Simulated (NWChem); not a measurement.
```csv
,SMILES,formula,geometry optimised at
A,[NH]=[Nb]([NH2])([F])[F],NbN2H3F2,PBE0/def2-SVP
B,F[SiH2]/N=C\[SiH3],CH6FNSi2,PBE0/def2-SVP
C,O=CO[Si@@H](O)Cl,CH3ClO3Si,PBE0/def2-SVP
D,c12ccccc1[nH]nn2,C6H5N3,PBE0/def2-SVP
```

Task: Rank by dipole moment, lowest first, as NWChem gives it at B97-D/def2-SVP; def2 core potentials past Kr. Flexible species stand in one conformer each, which need not be the lowest.

Result: B (1.21 D), C (1.57 D), A (2.64 D), D (3.89 D)
